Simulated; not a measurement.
Species: the cobalt ion Co+. Configuration: [Ar] 3d8. All-electron calculation, non-relativistic Kohn-Sham, LDA (Slater exchange, Perdew-Zunger correlation), spin-polarised, spherical densities, point nucleus; open shells are filled with parallel spins first. Program: a radial shooting solver on a logarithmic mesh with Libxc functionals.

Normalised radial functions P(r) = r R(r), r in bohr:

| r | 3p up | 3d up | 3d down |
|---|---|---|---|
| 0.006428 | 0.0082 | 0.0000 | 0.0000 |
| 0.009362 | 0.0167 | 0.0001 | 0.0001 |
| 0.01353 | 0.0331 | 0.0004 | 0.0004 |
| 0.0197 | 0.0645 | 0.0011 | 0.0011 |
| 0.02869 | 0.1214 | 0.0033 | 0.0032 |
| 0.04146 | 0.2136 | 0.0089 | 0.0087 |
| 0.06038 | 0.3517 | 0.0236 | 0.0231 |
| 0.08724 | 0.5103 | 0.0576 | 0.0564 |
| 0.1271 | 0.6189 | 0.1322 | 0.1294 |
| 0.1836 | 0.5311 | 0.2685 | 0.2629 |
| 0.2674 | 0.1097 | 0.4836 | 0.4733 |
| 0.3894 | -0.5700 | 0.7340 | 0.7181 |
| 0.5626 | -1.1009 | 0.9058 | 0.8869 |
| 0.8195 | -1.1154 | 0.9002 | 0.8853 |
| 1.184 | -0.7049 | 0.7309 | 0.7268 |
| 1.724 | -0.2711 | 0.4903 | 0.5000 |
| 2.491 | -0.0594 | 0.2696 | 0.2885 |
| 3.629 | -0.0055 | 0.1072 | 0.1245 |

3p up: eigenvalue -69.054 eV, 1 radial node at r = 0.286 bohr, <r> = 0.828 bohr, 90 % of the charge inside 1.28 bohr. 3d up: eigenvalue -13.365 eV, 0 radial nodes, <r> = 1.11 bohr, 90 % of the charge inside 1.99 bohr. 3d down: eigenvalue -11.727 eV, 0 radial nodes, <r> = 1.16 bohr, 90 % of the charge inside 2.10 bohr.

Time and hardware: the run behind this took 0.13 s (wall time) on one thread of Intel Xeon Platinum 8375C. The host was shared with other jobs, which can slow a run.
